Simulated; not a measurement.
# Which is lower?

Two relaxed structures of C₂H₅NSi, singlet (PBE0-D4/def2-TZVP; forces vanish, vibrations not checked).

A:

```json
{"atom": "C1", "x (Å)": "-0.7768", "y (Å)": "1.3442", "z (Å)": "-1.7697"}
{"atom": "C2", "x (Å)": "-0.0430", "y (Å)": "1.0930", "z (Å)": "-0.8379"}
{"atom": "N3", "x (Å)": "0.0503", "y (Å)": "-0.9066", "z (Å)": "1.0222"}
{"atom": "Si4", "x (Å)": "0.9755", "y (Å)": "0.8689", "z (Å)": "0.7116"}
{"atom": "H5", "x (Å)": "-1.4074", "y (Å)": "1.5737", "z (Å)": "-2.5976"}
{"atom": "H6", "x (Å)": "2.1122", "y (Å)": "0.1143", "z (Å)": "0.0341"}
{"atom": "H7", "x (Å)": "0.5352", "y (Å)": "-1.4577", "z (Å)": "1.7231"}
{"atom": "H8", "x (Å)": "-0.8958", "y (Å)": "-0.7388", "z (Å)": "1.3483"}
{"atom": "H9", "x (Å)": "-0.0029", "y (Å)": "-1.4376", "z (Å)": "0.1583"}
```

B:

```
9
angstrom
C -0.6566 1.4451 -1.7517
C 0.0031 0.9020 -0.9052
N 0.6892 0.2641 0.0489
Si 0.0135 -1.0110 1.0227
H -1.2299 1.9320 -2.5023
H 1.6431 0.5617 0.1814
H 1.1082 -1.4183 1.9374
H -1.1575 -0.5228 1.7922
H -0.4132 -2.1529 0.1766
```

Computed with an electronic-structure code (basis: def2-TZVPP); correlated methods freeze the cores. B3LYP uses VWN-RPA correlation.

(1) Which structure is lower at CCSD(T), and by how much? (To be estimated.)

T1 diagnostic: at most 0.013.

Answers

(1) Computed: B, by 0.494 eV (electronic energy, against the other). By their contacts, A is C₂H₅NSi ([CH][C][SiH][NH3]) and B is C₂H₅NSi (C#CN[SiH3]).

All methods give the same order:

```
   method  E(B) − E(A) (eV)
   PBE-D4            -0.485
r2SCAN-D4            -0.612
  PBE0-D4            -0.579
 B3LYP-D4            -0.603
  wB97M-V            -0.502
       HF            -0.839
      MP2            -0.579
     CCSD            -0.543
  CCSD(T)            -0.494
```

Labels in which every atom is bracketed show which atoms are joined, not bond orders.

For scale, one of the runs: CCSD(T)/def2-TZVPP, 205 basis functions, launched by `dft run in.yaml --threads 2 --pin off --events-out ev --progress --plain --max-ram 4352MiB`. Hardware: 2 CPU threads of an Arm Neoverse V1, shared host. Wall time 71 s; peak host memory 2.6 GiB.
